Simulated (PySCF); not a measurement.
## Calculated NMR parameters of CCC(C(=O)Cl)=C([SiH3])[SiH3]

- Formula: C5H11ClOSi2
- SMILES: CCC(C(=O)Cl)=C([SiH3])[SiH3]
- InChI: InChI=1S/C5H11ClOSi2/c1-2-3(4(6)7)5(8)9/h2H2,1,8-9H3
- Point group of the computed structure: C1
- Degrees of unsaturation: 2
- Carbon signals: 5
- Proton signals: 4

Bonds (- single, = double, # triple, : aromatic): C1-C2, C2-C3, C3-C4, C4=O5, C4-Cl6, C3=C7, C7-Si8, C7-Si9. C1 carries H10, H11, H12; C2 carries H13, H14; Si8 carries H15, H16, H17; Si9 carries H18, H19, H20.

Non-relativistic Hamiltonian, no solvent model, averaged over atoms made equivalent by symmetry, fast rotation or ring inversion, a single conformation. B97-2/pcSseg-1 with gauge-including orbitals; structure optimised with PBE0-D3(BJ)/def2-SVP; PySCF 2.14.

δ = σ(ref) − σ, references computed at the same level: TMS for ¹H, ¹³C, ²⁹Si; H2O for ¹⁷O.

```tsv
carbon	δC, type	δH (multiplicity)	HMBC from (2–3 bonds)	span of the C tensor (ppm)
C1	15.6, CH3	1.24 (t)	H13/H14	28
C2	33.1, CH2	2.68 (q)	H10/H11/H12	24
C3	165.8, C	–	H15/H16/H17, H18/H19/H20, H13/H14, H10/H11/H12	221
C4	173.8, C	–	H13/H14	143
C7	163.4, C	–	H15/H16/H17, H18/H19/H20, H13/H14	252
```

Other nuclei:
```
      atoms  nucleus                        environment  δ (ppm)  σ (ppm)
H15/H16/H17       ¹H  hydrogen on a silicon bonded to C     4.34    27.04
H18/H19/H20       ¹H  hydrogen on a silicon bonded to C     4.30    27.07
        Si9     ²⁹Si           silicon bonded to C, 3 H    -63.5    420.9
        Si8     ²⁹Si           silicon bonded to C, 3 H    -66.4    423.8
         O5      ¹⁷O                    carbonyl oxygen    556.4   -224.8
```

- Carbon types of the structure: 3 × C, 1 × CH2, 1 × CH3, leaving 6 H on heteroatoms.
- δC 173.8: carbonyl carbon.
- δC 165.8: α carbon of a C=C–C=O unit.
- δC 163.4: β carbon of a C=C–C=O unit; conjugation with the carbonyl draws π density from the β position.
- δC 33.1: allylic sp3 CH2; a saturated carbon with 2 carbon neighbours and no heteroatom attached.
- δC 15.6: methyl carbon; a saturated carbon with 1 carbon neighbour and no heteroatom attached.

Carbons that carry Cl, above all several Cl atoms, come out too deshielded, partly because spin–orbit coupling is missing. Shifts are as computed. Against solution values, carbons near 30 ppm lie about +1 ppm off and those near 130 ppm about +2 ppm. Of 1211 compounds with measured shifts, 218 miss one by over three times the rms of a fit or turn the order of signals round; such compounds aren't used in these exercises. Unscaled 17O shifts of doubly bonded oxygen tend to come out too high, by tens of ppm or more. Experimental scales use liquid or dissolved standards, which lie at an offset from isolated H2O (liquid H2O: subtract about 36 ppm). No couplings were computed; multiplicities are counted from neighbouring protons, with m where these are inequivalent, close in shift, in a saturated or five-membered ring or joined by F or P, and br s for small geminal =CH2 splittings.

Cost: the B97-2/pcSseg-1 NMR shielding run behind this (20 atoms in its input) took 83 s (wall time) on one thread (processor not recorded).
